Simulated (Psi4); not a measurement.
HIPb (SMILES [I][PbH]), singlet, geometry from GFN2-xTB (such geometries of metal compounds can be far from the true shape) (core potentials on I, Pb).

The Psi4 input:
```
memory 2 GB

molecule mol {
0 1
Pb   -0.623154   -0.475821    0.713820
H    -1.827872   -1.129591   -0.525549
I     0.998613    0.757488   -1.094485
}

set {
  basis def2-svpd
  reference rks
}

energy('pbe0')
print_variables()
```

Question: What does this run give for the dipole moment, number of basis functions?

Answer: 
* **dipole moment**: 2.89 D
* **number of basis functions**: 75
